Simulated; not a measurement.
All-electron atom: the mendelevium ion Md33+ in [Xe] 4f14.

Calculated with a radial shooting solver on a logarithmic mesh with Libxc functionals: scalar-relativistic Kohn-Sham, BLYP, spin-unpolarised, spherical densities, finite nucleus; Fermi nuclear charge, rms radius 5.89 fm (estimated from 0.836 A^(1/3) + 0.57 fm).

Energy parts (eV):
part                       energy
total                  -955840.87
kinetic                1177412.46
electron-nucleus      -2396610.49
Hartree                 277515.38
exchange-correlation    -14158.22

Orbitals (lengths in bohr, moments of r in powers of bohr; r(90%) holds 90 % of the orbital's charge):
| orbital | occ. | eigenvalue (eV) | <r^2> | r(90%) | <r^4> | <1/r> |
|---|---|---|---|---|---|---|
| 1s | 2 | -147248.5 | 0.0001988 | 0.0221 | 1.170e-07 | 146.7 |
| 2s | 2 | -29399.43 | 0.002930 | 0.0777 | 0.00001523 | 34.66 |
| 2p | 6 | -23727.29 | 0.002773 | 0.0779 | 0.00001545 | 27.27 |
| 3s | 2 | -8379.437 | 0.01878 | 0.188 | 0.0005335 | 12.66 |
| 3p | 6 | -6836.023 | 0.02098 | 0.201 | 0.0006885 | 10.62 |
| 3d | 10 | -5688.974 | 0.01762 | 0.190 | 0.0005380 | 9.730 |
| 4s | 2 | -2951.397 | 0.08406 | 0.390 | 0.01004 | 5.587 |
| 4p | 6 | -2444.301 | 0.1003 | 0.428 | 0.01449 | 4.792 |
| 4d | 10 | -2004.127 | 0.1070 | 0.449 | 0.01724 | 4.337 |
| 4f | 14 | -1566.226 | 0.09800 | 0.444 | 0.01606 | 4.017 |
| 5s | 2 | -1362.283 | 0.3064 | 0.731 | 0.1273 | 2.762 |
| 5p | 6 | -1178.300 | 0.3700 | 0.805 | 0.1863 | 2.427 |

The highest occupied level is 5p at -1178.3 eV. The density falls to 0.001 e/bohr^3 at r = 1.33 bohr. The electron density at the nucleus is 1.497e+07 e/bohr^3 (large components only).

Time and hardware: the run behind this took 0.14 s of wall time on one thread (processor not recorded).
